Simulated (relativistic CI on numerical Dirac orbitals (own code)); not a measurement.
**Level scheme of Lv87+**

Computed by Dirac-Coulomb-Breit CI, separate exchange-only KLI orbitals for each configuration, model QED, unscaled Slater integrals (own radial code, finite nucleus).

CI space (outside the closed core [Ar]): 3d¹⁰4s, 3d¹⁰4p, 3d¹⁰4d, 3d¹⁰4f, 3d¹⁰5s, 3d¹⁰5p, 3d⁹4s², 3d¹⁰5d, 3d¹⁰5f, 3d⁹4p², 3d⁸4s4p², 3d¹⁰5g, 3d⁹4s4p, 3d⁹4p4d, 3d¹⁰6s, 3d⁸4s4d². Levels of other configurations are missing.

The lowest level is 3d¹⁰4s ²S1/2, with 100 % of that term; Hund's rules for 3d¹⁰4s give ²S with J = 1/2, in agreement.

```csv
No.,Configuration,Term,J,E (eV),%,Next component (%),Landé g,jj configuration (%)
1,3d¹⁰4s,²S,1/2,0.00,100,,1.977,4s (100)
2,3d¹⁰4p,²P°,1/2,216.20,100,,0.640,4p1/2 (100)
3,3d¹⁰4p,²P°,3/2,1430.03,100,,1.317,4p3/2 (100)
4,3d¹⁰4d,²D,3/2,1731.50,100,,0.783,4d3/2 (100)
5,3d¹⁰4d,²D,5/2,1940.71,100,,1.185,4d5/2 (100)
6,3d¹⁰4f,²F°,5/2,2242.23,100,,0.842,4f5/2 (100)
7,3d¹⁰4f,²F°,7/2,2310.25,100,,1.129,4f7/2 (100)
8,3d¹⁰5s,²S,1/2,3652.68,100,,1.987,5s (100)
9,3d¹⁰5p,²P°,1/2,3758.03,100,,0.651,5p1/2 (100)
10,3d⁹4s²,²D,5/2,4121.50,100,,1.169,3d5/2^5 (100)
11,3d⁹4s4p,⁴D°,5/2,4309.37,29,28 ⁴P°,1.239,3d5/2^5 4s 4p1/2 (100)
12,3d⁹4s4p,²F°,7/2,4325.28,43,34 ⁴F°,1.210,3d5/2^5 4s 4p1/2 (100)
13,3d⁹4s4p,²F°,5/2,4327.38,37,29 ²D°,1.117,3d5/2^5 4s 4p1/2 (100)
14,3d⁹4s4p,²P°,3/2,4328.91,39,31 ²D°,1.116,3d5/2^5 4s 4p1/2 (99)
15,3d¹⁰5p,²P°,3/2,4337.05,99,,1.321,5p3/2 (99)
16,3d¹⁰5d,²D,3/2,4483.73,100,,0.789,5d3/2 (100)
17,3d⁹4p²,²D,5/2,4552.41,38,18 ⁴D,1.169,3d5/2^5 4p1/2^2 (100)
18,3d¹⁰5d,²D,5/2,4587.59,100,,1.191,5d5/2 (100)
19,3d⁹4s²,²D,3/2,4678.59,100,,0.765,3d3/2^3 3d5/2^6 (100)
20,3d¹⁰5f,²F°,5/2,4723.60,100,,0.848,5f5/2 (100)
21,3d¹⁰5f,²F°,7/2,4760.86,100,,1.134,5f7/2 (100)
22,3d¹⁰5g,²G,7/2,4836.29,100,,0.880,5g7/2 (100)
23,3d¹⁰5g,²G,9/2,4853.99,100,,1.103,5g9/2 (100)
24,3d⁹4s4p,⁴F°,3/2,4866.76,64,17 ²D°,0.603,3d3/2^3 3d5/2^6 4s 4p1/2 (100)
25,3d⁹4s4p,²F°,5/2,4882.58,41,34 ⁴F°,0.984,3d3/2^3 3d5/2^6 4s 4p1/2 (100)
26,3d⁹4s4p,²P°,3/2,4887.74,29,28 ²D°,1.074,3d3/2^3 3d5/2^6 4s 4p1/2 (100)
27,3d⁹4s4p,⁴D°,1/2,4889.38,51,43 ²P°,0.402,3d3/2^3 3d5/2^6 4s 4p1/2 (100)
28,3d⁹4p²,²D,3/2,5111.93,44,31 ⁴F,0.765,3d3/2^3 3d5/2^6 4p1/2^2 (100)
29,3d¹⁰6s,²S,1/2,5476.96,100,,1.992,6s (100)
30,3d⁹4s4p,⁴F°,9/2,5527.93,100,,1.308,3d5/2^5 4s 4p3/2 (100)
```

Energies count from the lowest computed level; ° marks odd parity. Filled j subshells are mostly left out of the jj labels.

The mean weight of the leading LS term, summed over parents, in these 30 levels is 80 %, and that of the leading jj configuration (from the same eigenvectors) 100 %, so jj coupling describes them better and the LS labels are nominal.

At this charge energies of transitions that change n are usually good to better than 1 %, and those within a shell (Δn = 0) to a few per cent.

LS names give the leading component of a level, which can be under half, so a name can repeat, a term be missing and a line seem to break the LS rules.

The run behind this took 1.2 s of wall time on one thread (processor not recorded).
